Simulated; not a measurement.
Reaction (isomerisation): `[AlH2][CH]1N[SiH2]1` → `C[SiH]1[NH][AlH]1`

Calculated with an electronic-structure code (gas phase, PBE0-D4/def2-TZVP geometries, no zero-point term in ΔE). CBS: MP2 limit from def2 TZ/QZ plus the TZ coupled-cluster correction, frozen cores. DFT in def2-TZVPP. B3LYP here is the variant with VWN-RPA as its local correlation; programs differ in this. HSE06 is defined as in plane-wave codes.

| level | ΔE (kJ/mol) | difference from CCSD(T)/CBS |
| --- | --- | --- |
| LDA (SPW92) | -194.7 | -7.4 |
| PBE-D4 | -188.6 | -1.3 |
| revPBE-D4 | -182.5 | 4.8 |
| BLYP-D4 | -181.8 | 5.5 |
| r2SCAN-D4 | -192.1 | -4.8 |
| B97M-V | -180.8 | 6.5 |
| PBE0-D4 | -191.3 | -4.0 |
| r2SCANh-D4 | -192.8 | -5.5 |
| r2SCAN0-D4 | -193.6 | -6.3 |
| HSE06-D4 | -191.3 | -4.0 |
| BHLYP-D4 | -188.5 | -1.2 |
| CAM-B3LYP-D4 | -185.9 | 1.4 |
| ωB97X-V | -182.9 | 4.4 |
| B2PLYP | -188.2 | -0.9 |
| PBE-QIDH | -192.4 | -5.1 |
| revPBE | -186.1 | 1.2 |
| r2SCAN | -192.3 | -5.0 |
| PBE0 | -191.9 | -4.6 |
| B3LYP | -187.1 | 0.2 |
| r2SCANh | -192.9 | -5.6 |
| r2SCAN0 | -193.8 | -6.5 |
| HSE06 | -191.9 | -4.6 |
| BHLYP | -189.3 | -2.0 |
| CAM-B3LYP | -186.5 | 0.8 |
| LC-ωPBE | -187.7 | -0.4 |
| RPA@PBE/def2-TZVPP | -178.5 | 8.8 |
| HF/def2-SVP | -181.6 | 5.7 |
| MP2/def2-SVP | -183.8 | 3.5 |
| CCSD/def2-SVP | -182.0 | 5.3 |
| CCSD(T)/def2-SVP | -181.4 | 5.9 |
| HF/def2-TZVPP | -182.4 | 4.9 |
| MP2/def2-TZVPP | -188.0 | -0.7 |
| SCS-MP2/def2-TZVPP | -183.8 | 3.5 |
| CCSD/def2-TZVPP | -187.7 | -0.4 |
| HF/def2-QZVPP | -181.5 | 5.8 |
| MP2/def2-QZVPP | -187.6 | -0.3 |
| SCS-MP2/def2-QZVPP | -183.6 | 3.7 |
| HF/CBS(def2) | -181.3 | 6.0 |
| MP2/CBS(def2) | -187.8 | -0.5 |
| CCSD/CBS(def2) | -187.6 | -0.3 |
| CCSD(T)/CBS | -187.3 | 0 |

Largest T1 diagnostic among the species: 0.013.

In def2-TZVPP, CCSD(T) changes the Hartree–Fock value by −5.0 kJ/mol (the triples alone add +0.3 kJ/mol) and MP2 changes it by −5.6 kJ/mol. From BLYP to BHLYP (50 % exact exchange), in def2-TZVPP and without D4, ΔE moves by −5.3 kJ/mol.

CCSD(T)/CBS has its own doubt, a few kJ/mol and more with outer-core shells, so smaller differences from it don't rank the levels.

Wall-clock times of runs on species here (10 atoms): revPBE-D4/def2-TZVPP single point (2 runs), 2.5 to 2.8 s each; LC-wPBE/def2-TZVPP single point (2 runs), 3.1 to 3.3 s each; CAM-B3LYP-D4/def2-TZVPP single point (2 runs), 3.8 to 4.3 s each; r2SCAN0-D4/def2-TZVPP single point (2 runs), 6 to 7 s each; MP2/def2-QZVPP single point (2 runs), 22 to 26 s each; PBE0-D4/def2-TZVP vibrational analysis (2 runs), 2.3 to 2.9 min each. They ran on 2 threads of Arm Neoverse V2. The hosts were shared, and the program was a development build.
